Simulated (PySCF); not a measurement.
Ga(H)(F)2(OH2) (F₂GaH₃O), SMILES O.[F][GaH][F] (of its parts, which are bonded in the computed structure), neutral, multiplicity 1.

Coordinates come from a B3LYP-D3(BJ)/def2-SVP optimisation.

Level of theory: IEF-PCM-M06-2X/def2-SVP run with PySCF.

The values are the electrostatic part of the solvation free energy, E(continuum) − E(gas) at the gas-phase geometry, in a cavity of scaled van der Waals radii (PySCF's table); cavitation and dispersion terms are not included. A continuum can't describe solvent molecules that bind to the metal. In vacuum the orbital gap is 11.78 eV. The dipole moment in vacuum is 3.01 D.

Task: Estimate the values in water (ε = 78.36), 2-propanol (ε = 19.26), cyclohexanone (ε = 15.62). (An estimate is asked for; the answer gives what the named calculation found.)

Result: 
| solvent | ε | ΔG(elec) (kcal/mol) | dipole (D) | gap (eV) |
|---|---|---|---|---|
| water | 78.36 | -12.4 | 3.40 | 11.92 |
| 2-propanol | 19.26 | -11.6 | 3.38 | 11.92 |
| cyclohexanone | 15.62 | -11.4 | 3.37 | 11.92 |
